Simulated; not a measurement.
`F[SiH]1CC[SiH2]1` + H₂ → `C1C[SiH2][SiH2]1` + H–F at 700 K and 1 bar (hydrogenolysis of the Si–F bond).

Isolated molecules relaxed with PBE0-D4/def2-TZVP; ΔE leaves out vibrations. CBS: MP2 limit from def2 TZ/QZ plus the TZ coupled-cluster correction, frozen cores. This one scheme is used for every species.

```json
{"species": "`F[SiH]1CC[SiH2]1`", "CCSD(T)/CBS energy (Eh)": "-758.31282", "H − E (kJ/mol)": "303.1", "S (J/(mol·K))": "469.2"}
{"species": "H₂", "CCSD(T)/CBS energy (Eh)": "-1.17544", "H − E (kJ/mol)": "46.8", "S (J/(mol·K))": "155.3"}
{"species": "`C1C[SiH2][SiH2]1`", "CCSD(T)/CBS energy (Eh)": "-659.05270", "H − E (kJ/mol)": "311.0", "S (J/(mol·K))": "433.9"}
{"species": "H–F", "CCSD(T)/CBS energy (Eh)": "-100.39570", "H − E (kJ/mol)": "45.2", "S (J/(mol·K))": "198.5"}
```

H − E and S are ideal-gas, rigid-rotor, harmonic terms from PBE0-D4/def2-TZVP, for one conformer and one mirror image of each species. For small species the MP2-based limit differs from directly extrapolated CCSD(T) by up to some mEh (0.8 for H₂); such offsets cancel only in part. 1 Eh = 2625.50 kJ/mol, R = 8.31446 J/(mol·K).

Problem. By hand: ΔE, ΔH, ΔS and ΔG.

Solution. ΔE = (-659.05270) + (-100.39570) − (-758.31282) − (-1.17544) = 0.03986 Eh = 104.7 kJ/mol. Δ(H − E) = 311.0 + 45.2 − 303.1 − 46.8 = 6.3, so ΔH = 111.0 kJ/mol. ΔS = 433.9 + 198.5 − 469.2 − 155.3 = 7.9 J/(mol·K). ΔG = 111.0 − 700 × (7.9)/1000 = 105.5 kJ/mol.

Problem. By hand: the equilibrium constant, and the temperature at which ΔG would vanish if ΔH and ΔS stayed fixed.

Solution. log₁₀ K = −ΔG/(RT ln 10) = -7.9. ΔG = 0 at ΔH/ΔS = 14051 K, far beyond where these terms or the molecules hold.

The number of gas molecules stays the same, so ΔS is small and ΔH decides. A doubt of 5 kJ/mol in ΔE shifts log₁₀ K by 0.4 here. Other conformers and mirror images would add mixing entropy, several J/(mol·K) or more a flexible species. These are equilibria of isolated gas molecules and say nothing of rates. Largest T1 diagnostic: 0.012 (customary marks: 0.02 for closed shells, 0.045 for open ones).

Wall-clock times of runs on species here (2 to 12 atoms): PBE0-D4/def2-TZVP relaxation (4 runs), 0.15 to 23 s each; PBE0-D4/def2-TZVP vibrational analysis (4 runs), 0.15 s to 3.3 min each. They ran on 2 to 4 threads of AMD EPYC 7R13 (where recorded). Some hosts were shared with other jobs. The program was a development build.
